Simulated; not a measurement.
## Nudged elastic band run: CH₁₀GeSi

input.yaml

```yaml
crystal:
  periodic: [false, false, false]
  atoms:
    - { symbol: Ge, position_ang: [-0.102676, 0.466866, 0.176398] }
    - { symbol: C, position_ang: [-0.301098, 0.803495, 2.08847] }
    - { symbol: H, position_ang: [-1.335767, 0.607939, 2.406578] }
    - { symbol: H, position_ang: [0.370798, 0.149337, 2.663377] }
    - { symbol: H, position_ang: [-0.055171, 1.850329, 2.319563] }
    - { symbol: H, position_ang: [1.354007, 0.709304, -0.265454] }
    - { symbol: H, position_ang: [-1.023569, 1.398788, -0.635813] }
    - { symbol: H, position_ang: [-0.47822, -0.993297, -0.152397] }
    - { symbol: Si, position_ang: [1.302335, -3.317818, 1.197161] }
    - { symbol: H, position_ang: [0.094355, -3.847284, 0.499251] }
    - { symbol: H, position_ang: [2.171341, -2.592983, 0.223508] }
    - { symbol: H, position_ang: [2.067418, -4.451055, 1.799353] }
    - { symbol: H, position_ang: [0.881345, -2.381621, 2.282505] }
basis:
  gaussian: { orbitals: def2-SVP }
hamiltonian:
  xc: pbe0
  dispersion: d4
neb:
  order_check: false
  images: 7
  f_tol: 0.03
  max_iterations: 60
  final_atoms:
    - { symbol: Ge, position_ang: [0.30959551, -0.68795467, -0.61778289] }
    - { symbol: C, position_ang: [-0.11970116, 0.3974027, 3.13860089] }
    - { symbol: H, position_ang: [-1.14782179, 0.68851797, 2.88632275] }
    - { symbol: H, position_ang: [0.09918478, 0.67991532, 4.17677446] }
    - { symbol: H, position_ang: [0.5807425, 0.90961284, 2.4653495] }
    - { symbol: H, position_ang: [1.3254599, 0.44524523, -0.3810673] }
    - { symbol: H, position_ang: [-1.04297156, -0.26810397, -0.01541286] }
    - { symbol: H, position_ang: [0.13101147, -0.86945479, -2.13722839] }
    - { symbol: Si, position_ang: [1.07947362, -2.71989787, 0.35905643] }
    - { symbol: H, position_ang: [0.0186528, -3.76883651, 0.26182797] }
    - { symbol: H, position_ang: [2.29922798, -3.20177994, -0.35858312] }
    - { symbol: H, position_ang: [1.42072956, -2.51354453, 1.79917903] }
    - { symbol: H, position_ang: [-0.00848561, -0.68912178, 3.02546352] }
  initial_path:
    images:
      - { positions_ang: [[-0.102676, 0.466866, 0.176398], [-0.301098, 0.803495, 2.08847], [-1.335767, 0.607939, 2.406578], [0.370798, 0.149337, 2.663377], [-0.055171, 1.850329, 2.319563], [1.354007, 0.709304, -0.265454], [-1.023569, 1.398788, -0.635813], [-0.47822, -0.993297, -0.152397], [1.302335, -3.317818, 1.197161], [0.094355, -3.847284, 0.499251], [2.171341, -2.592983, 0.223508], [2.067418, -4.451055, 1.799353], [0.881345, -2.381621, 2.282505]] }
      - { positions_ang: [[-0.07336191, 0.34594388, 0.12781473], [-0.23074811, 0.60651005, 2.13924841], [-1.25781148, 0.38320026, 2.46782183], [0.46410236, -0.06006884, 2.66837362], [0.00970682, 1.64813349, 2.40244788], [1.38642407, 0.52691239, -0.32718788], [-0.94535131, 1.35877056, -0.61751206], [-0.53482901, -1.06762893, -0.24606278], [1.22147633, -3.05862192, 1.11069368], [0.08805865, -3.72708897, 0.49854633], [2.19938057, -2.57506515, 0.22800396], [1.83160776, -3.89421135, 1.92525128], [0.78644326, -2.08478548, 2.225061]] }
      - { positions_ang: [[-0.04404782, 0.22502177, 0.07923146], [-0.16039822, 0.40952509, 2.19002682], [-1.17985597, 0.15846152, 2.52906565], [0.55740671, -0.26947467, 2.67337025], [0.07458465, 1.44593799, 2.48533275], [1.41884115, 0.34452079, -0.38892177], [-0.86713362, 1.31875313, -0.59921111], [-0.59143802, -1.14196086, -0.33972856], [1.14061766, -2.79942584, 1.02422637], [0.08176229, -3.60689394, 0.49784165], [2.22742014, -2.5571473, 0.23249991], [1.59579753, -3.3373677, 2.05114956], [0.69154152, -1.78794996, 2.16761701]] }
      - { positions_ang: [[-0.01473374, 0.10409965, 0.0306482], [-0.09004833, 0.21254014, 2.24080522], [-1.10190045, -0.06627722, 2.59030948], [0.65071107, -0.47888051, 2.67836687], [0.13946247, 1.24374248, 2.56821763], [1.45125822, 0.16212918, -0.45065565], [-0.78891593, 1.27873569, -0.58091017], [-0.64804703, -1.21629279, -0.43339434], [1.05975899, -2.54022977, 0.93775905], [0.07546594, -3.48669892, 0.49713698], [2.25545971, -2.53922945, 0.23699587], [1.35998729, -2.78052404, 2.17704784], [0.59663979, -1.49111444, 2.11017301]] }
      - { positions_ang: [[0.01458035, -0.01682247, -0.01793507], [-0.01969844, 0.01555518, 2.29158363], [-1.02394493, -0.29101596, 2.65155331], [0.74401542, -0.68828634, 2.6833635], [0.2043403, 1.04154698, 2.65110251], [1.48367529, -0.02026243, -0.51238953], [-0.71069824, 1.23871826, -0.56260922], [-0.70465604, -1.29062472, -0.52706012], [0.97890032, -2.28103369, 0.85129173], [0.06916959, -3.36650389, 0.4964323], [2.28349928, -2.52131161, 0.24149183], [1.12417705, -2.22368039, 2.30294611], [0.50173805, -1.19427892, 2.05272902]] }
      - { positions_ang: [[0.08833414, -0.18460552, -0.16789703], [-0.04469912, 0.11101706, 2.50333795], [-1.05491415, -0.04613248, 2.71024567], [0.58280776, -0.34623593, 3.05671624], [0.29844085, 1.00856344, 2.60466426], [1.44412145, 0.09611449, -0.47955897], [-0.79376657, 0.8620127, -0.42581013], [-0.49573916, -1.18533224, -0.92960219], [1.00404365, -2.39074973, 0.72823291], [0.05654039, -3.46708704, 0.43778122], [2.28743145, -2.69142869, 0.09147309], [1.19831518, -2.29614643, 2.17700434], [0.37418213, -1.06798964, 2.29591265]] }
      - { positions_ang: [[0.16208793, -0.35238857, -0.31785898], [-0.0696998, 0.20647894, 2.71509226], [-1.08588336, 0.198751, 2.76893803], [0.4216001, -0.00418551, 3.43006898], [0.3925414, 0.97557991, 2.558226], [1.4045676, 0.2124914, -0.44672842], [-0.8768349, 0.48530714, -0.28901104], [-0.28682229, -1.08003976, -1.33214426], [1.02918697, -2.50046578, 0.60517408], [0.04391119, -3.5676702, 0.37913014], [2.29136363, -2.86154577, -0.05854565], [1.27245331, -2.36861246, 2.05106257], [0.24662622, -0.94170035, 2.53909627]] }
      - { positions_ang: [[0.23584172, -0.52017162, -0.46782094], [-0.09470048, 0.30194082, 2.92684658], [-1.11685257, 0.44363449, 2.82763039], [0.26039244, 0.33786491, 3.80342172], [0.48664195, 0.94259638, 2.51178775], [1.36501375, 0.32886832, -0.41389786], [-0.95990323, 0.10860159, -0.15221195], [-0.07790541, -0.97474727, -1.73468632], [1.0543303, -2.61018182, 0.48211526], [0.031282, -3.66825335, 0.32047905], [2.2952958, -3.03166285, -0.20856439], [1.34659144, -2.4410785, 1.9251208], [0.1190703, -0.81541107, 2.7822799]] }
      - { positions_ang: [[0.30959551, -0.68795467, -0.61778289], [-0.11970116, 0.3974027, 3.13860089], [-1.14782179, 0.68851797, 2.88632275], [0.09918478, 0.67991532, 4.17677446], [0.5807425, 0.90961284, 2.4653495], [1.3254599, 0.44524523, -0.3810673], [-1.04297156, -0.26810397, -0.01541286], [0.13101147, -0.86945479, -2.13722839], [1.07947362, -2.71989787, 0.35905643], [0.0186528, -3.76883651, 0.26182797], [2.29922798, -3.20177994, -0.35858312], [1.42072956, -2.51354453, 1.79917903], [-0.00848561, -0.68912178, 3.02546352]] }
```

Launched with:

```bash
$ dft run input.yaml --threads 4 --pin off --max-ram 5120MiB --backend cpu --events-out ev --progress --plain --runs-dir out
```

Output, in part (warnings, iteration lines, the closing report on the highest movable image, with atoms numbered from 0):

```
NEB end point (image 0): max|allowed force component| = 1.979e-2 eV/Å (the criterion of neb.relax_end_points is 1.000e-2)
NEB end point (image 8): max|allowed force component| = 5.796e-3 eV/Å (the criterion of neb.relax_end_points is 1.000e-2)
NEB iter   1: max|band force component| = 1.190e1 eV/Å  barrier→ = 6.9510 eV  barrier← = 7.3727 eV  Δτ_max = 0.1998 Å  (213 SCF iters)
NEB iter   2: max|band force component| = 2.945e0 eV/Å  barrier→ = 4.9222 eV  barrier← = 5.3439 eV  Δτ_max = 0.2000 Å  (183 SCF iters)
NEB iter   3: max|band force component| = 1.721e0 eV/Å  barrier→ = 4.3640 eV  barrier← = 4.7857 eV  Δτ_max = 0.2000 Å  (177 SCF iters)
NEB iter   4: max|band force component| = 1.267e0 eV/Å  barrier→ = 4.0929 eV  barrier← = 4.5146 eV  Δτ_max = 0.2000 Å  (177 SCF iters)
NEB iter   5: max|band force component| = 1.142e0 eV/Å  barrier→ = 3.7962 eV  barrier← = 4.2179 eV  Δτ_max = 0.1943 Å  (173 SCF iters)
NEB iter   6: max|band force component| = 2.266e0 eV/Å  barrier→ = 3.4753 eV  barrier← = 3.8969 eV  Δτ_max = 0.0995 Å  (168 SCF iters)
NEB iter   7: max|band force component| = 2.119e0 eV/Å  barrier→ = 3.2222 eV  barrier← = 3.6438 eV  Δτ_max = 0.0995 Å  (169 SCF iters)
NEB iter   8: max|band force component| = 8.514e-1 eV/Å  barrier→ = 3.0370 eV  barrier← = 3.4587 eV  Δτ_max = 0.1986 Å  (166 SCF iters)
NEB iter   9: max|band force component| = 9.281e-1 eV/Å  barrier→ = 3.2211 eV  barrier← = 3.6428 eV  CI = image 4  Δτ_max = 0.2000 Å  (167 SCF iters)
NEB iter  10: max|band force component| = 7.576e-1 eV/Å  barrier→ = 3.5535 eV  barrier← = 3.9752 eV  CI = image 4  Δτ_max = 0.1862 Å  (169 SCF iters)
NEB iter  11: max|band force component| = 8.965e-1 eV/Å  barrier→ = 3.5516 eV  barrier← = 3.9733 eV  CI = image 4  Δτ_max = 0.0948 Å  (164 SCF iters)
NEB iter  12: max|band force component| = 3.900e-1 eV/Å  barrier→ = 3.4867 eV  barrier← = 3.9084 eV  CI = image 4  Δτ_max = 0.0775 Å  (163 SCF iters)
NEB iter  13: max|band force component| = 2.025e-1 eV/Å  barrier→ = 3.4766 eV  barrier← = 3.8982 eV  CI = image 4  Δτ_max = 0.0471 Å  (163 SCF iters)
NEB iter  14: max|band force component| = 9.722e-2 eV/Å  barrier→ = 3.4704 eV  barrier← = 3.8921 eV  CI = image 4  Δτ_max = 0.0859 Å  (160 SCF iters)
NEB iter  15: max|band force component| = 7.837e-2 eV/Å  barrier→ = 3.4685 eV  barrier← = 3.8902 eV  CI = image 4  Δτ_max = 0.0539 Å  (161 SCF iters)
NEB iter  16: max|band force component| = 9.412e-2 eV/Å  barrier→ = 3.4673 eV  barrier← = 3.8890 eV  CI = image 4  Δτ_max = 0.0271 Å  (160 SCF iters)
NEB iter  17: max|band force component| = 7.359e-2 eV/Å  barrier→ = 3.4666 eV  barrier← = 3.8883 eV  CI = image 4  Δτ_max = 0.0270 Å  (160 SCF iters)
NEB iter  18: max|band force component| = 5.226e-2 eV/Å  barrier→ = 3.4660 eV  barrier← = 3.8876 eV  CI = image 4  Δτ_max = 0.0270 Å  (159 SCF iters)
NEB iter  19: max|band force component| = 5.867e-2 eV/Å  barrier→ = 3.4652 eV  barrier← = 3.8869 eV  CI = image 4  Δτ_max = 0.0135 Å  (160 SCF iters)
NEB iter  20: max|band force component| = 5.131e-2 eV/Å  barrier→ = 3.4648 eV  barrier← = 3.8865 eV  CI = image 4  Δτ_max = 0.0135 Å  (142 SCF iters)
NEB iter  21: max|band force component| = 3.379e-2 eV/Å  barrier→ = 3.4644 eV  barrier← = 3.8861 eV  CI = image 4  Δτ_max = 0.0135 Å  (144 SCF iters)
NEB iter  22: max|band force component| = 2.496e-2 eV/Å  barrier→ = 3.4641 eV  barrier← = 3.8857 eV  CI = image 4  Δτ_max = 0.0270 Å  (141 SCF iters)
NEB iter  23: max|band force component| = 5.140e-2 eV/Å  barrier→ = 3.4633 eV  barrier← = 3.8850 eV  CI = image 4  Δτ_max = 0.0540 Å  (24 SCF iters)
NEB iter  24: max|band force component| = 5.925e-2 eV/Å  barrier→ = 3.4617 eV  barrier← = 3.8834 eV  CI = image 4  Δτ_max = 0.0270 Å  (154 SCF iters)
NEB iter  25: max|band force component| = 5.931e-2 eV/Å  barrier→ = 3.4609 eV  barrier← = 3.8826 eV  CI = image 4  Δτ_max = 0.0270 Å  (158 SCF iters)
NEB iter  26: max|band force component| = 5.473e-2 eV/Å  barrier→ = 3.4601 eV  barrier← = 3.8818 eV  CI = image 4  Δτ_max = 0.0541 Å  (157 SCF iters)
NEB iter  27: max|band force component| = 5.926e-2 eV/Å  barrier→ = 3.4586 eV  barrier← = 3.8803 eV  CI = image 4  Δτ_max = 0.0540 Å  (161 SCF iters)
NEB iter  28: max|band force component| = 5.663e-2 eV/Å  barrier→ = 3.4568 eV  barrier← = 3.8785 eV  CI = image 4  Δτ_max = 0.0540 Å  (160 SCF iters)
NEB iter  29: max|band force component| = 5.593e-2 eV/Å  barrier→ = 3.4552 eV  barrier← = 3.8768 eV  CI = image 4  Δτ_max = 0.0540 Å  (159 SCF iters)
NEB iter  30: max|band force component| = 5.927e-2 eV/Å  barrier→ = 3.4537 eV  barrier← = 3.8754 eV  CI = image 4  Δτ_max = 0.0540 Å  (160 SCF iters)
NEB iter  31: max|band force component| = 6.011e-2 eV/Å  barrier→ = 3.4525 eV  barrier← = 3.8742 eV  CI = image 4  Δτ_max = 0.0540 Å  (160 SCF iters)
NEB iter  32: max|band force component| = 5.378e-2 eV/Å  barrier→ = 3.4515 eV  barrier← = 3.8732 eV  CI = image 4  Δτ_max = 0.1081 Å  (161 SCF iters)
NEB iter  33: max|band force component| = 2.820e-2 eV/Å  barrier→ = 3.4507 eV  barrier← = 3.8724 eV  CI = image 4  Δτ_max = 0.0000 Å  (331 SCF iters)
Total energy: -65569.49091347 eV, -2409.6343464729 hartree
Atom 0 at     0.159087    -0.082361     0.085642 Å, force     0.006605    -0.002585    -0.002900 eV/Å
Atom 1 at    -0.262180     0.159397     2.310875 Å, force    -0.000914     0.000900    -0.001491 eV/Å
Atom 2 at    -1.349830     0.288926     2.233077 Å, force    -0.001315    -0.001800    -0.002194 eV/Å
Atom 3 at    -0.032396    -0.474159     3.187626 Å, force    -0.001779    -0.001020    -0.001662 eV/Å
Atom 4 at     0.263205     1.118513     2.415699 Å, force    -0.001540    -0.000107    -0.000285 eV/Å
Atom 5 at     1.617548     0.196054    -0.294311 Å, force     0.002095     0.003340    -0.000255 eV/Å
Atom 6 at    -0.593040     1.299572     0.005547 Å, force    -0.000101     0.001998     0.004652 eV/Å
Atom 7 at    -0.689808    -1.056707    -0.747662 Å, force    -0.001585     0.002270    -0.000134 eV/Å
Atom 8 at     1.209378    -2.633451     0.964632 Å, force    -0.002709     0.002129     0.011239 eV/Å
Atom 9 at     0.156370    -3.712789     1.016848 Å, force     0.000495    -0.003262     0.004676 eV/Å
Atom 10 at     1.974970    -2.886577    -0.309849 Å, force    -0.004347     0.000618    -0.003003 eV/Å
Atom 11 at     2.172725    -2.952089     2.082849 Å, force     0.002457     0.000751    -0.005405 eV/Å
Atom 12 at     0.319069    -0.862330     1.651527 Å, force     0.002638    -0.003231    -0.003240 eV/Å
Dipole moment:    -0.286552     0.618905     0.132761 e Å
```

The forces met the threshold. The band force fell under the threshold earlier too, but the program's further tests of the path sent the band on. Neighbouring images differ by up to 2.9 eV, so the band resolves the path poorly. A vibrational analysis at the climbing image gives one clearly imaginary mode, 1566i cm⁻¹: a first-order saddle point. The orbitals stay closed-shell, which can raise the energy where a bond breaks towards radicals; this wasn't checked here.

Final band (atoms are numbered from 1 in the order of the input):

```
image  path coordinate (Å)  energy (kcal/mol)  Ge1–C2 (Å)  Si9–H13 (Å)  Ge1–Si9 (Å)
    0                 0.00                0.0        1.95         1.49         4.16
    1                 1.07                0.0        1.95         1.49         4.08
    2                 2.13                1.4        1.96         1.49         3.89
    3                 3.20               13.7        1.99         1.50         3.34
    4                 4.26               79.6        2.28         2.10         2.90
    5                 5.52               16.8        2.95         2.45         2.49
    6                 6.79               -7.0        3.61         2.77         2.39
    7                 8.05               -9.6        4.09         3.33         2.38
    8                 9.32               -9.7        3.93         3.52         2.38
```

The run took 6 min on 4 threads of Arm Neoverse V1 (shared host), peak memory 0.31 GiB.
